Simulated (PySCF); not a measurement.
NICS in isomers of C6H8F3P.

Probes without a nucleus sit at each ring's centroid and 1 Å off its mean plane on both sides; NICS is minus the shielding there, NICSzz its component along the normal. Level: GIAO PBE0/pcSseg-1 (PySCF, non-relativistic, gas phase) on the GFN2-xTB geometries, one conformer each. Atom numbers follow the mapped SMILES.

Question: Order these rings by mean NICS(1)zz, lowest (most negative) first (ppm).
A. ring C8–C9–C10 in `[CH3:1][P:2]([C:3]([F:4])=[C:5]([F:6])[F:7])[CH:8]1[CH2:9][CH2:10]1`
B. ring C2–C3–P4–C9–C10 in `[CH3:1][C:2]1=[CH:3][P:4]([C:5]([F:6])([F:7])[F:8])[CH2:9][CH2:10]1`
C. ring C4–C5–P6 in `[CH3:1][CH:2]([CH3:3])[C:4]1=[CH:5][P:6]1[C:7]([F:8])([F:9])[F:10]`
D. ring P4–C5–C6 in `[CH3:1][CH:2]([CH3:3])[P:4]1[CH:5]=[C:6]1[C:7]([F:8])([F:9])[F:10]`

Answer: A (-22.8), C (-20.6), D (-17.9), B (-5.5).

```tsv
SMILES	ring	NICS(0)	NICS(1)	NICS(1)zz	HOMA	rms pucker (Å)	ring atoms with four or more neighbours
CP(C(F)=C(F)F)C1CC1	3-membered carbocycle; formal bonds all single	-43.8	-8.7	-22.8	–	0.00	3
CC(C)C1=CP1C(F)(F)F	3-membered ring with P; formal bonds 1 double, 2 single	-28.5	-9.7	-20.6	-1.00	0.00	0
CC(C)P1C=C1C(F)(F)F	3-membered ring with P; formal bonds 1 double, 2 single	-25.4	-8.6	-17.9	-1.17	0.00	0
CC1=CP(C(F)(F)F)CC1	5-membered ring with P; formal bonds 1 double, 4 single	-2.7	-3.4	-5.5	–	0.07	2
```

NICS(0) gives the same order. The isotropic NICS(1) gives another order. HOMA uses Krygowski's 1993 parameters; it is left out where a ring has a four-coordinate atom, a triple bond, no multiple bond or a kind of bond without parameters. NICS(1) and NICS(1)zz are means over the two faces.

Run times: 4 timed runs behind this (PBE0/pcSseg-1 NMR shielding; inputs of 18 atoms) took 51 s to 2.1 min of wall time each, on one thread of Arm Neoverse V1 (where recorded). Some hosts were shared, so the times are rough.
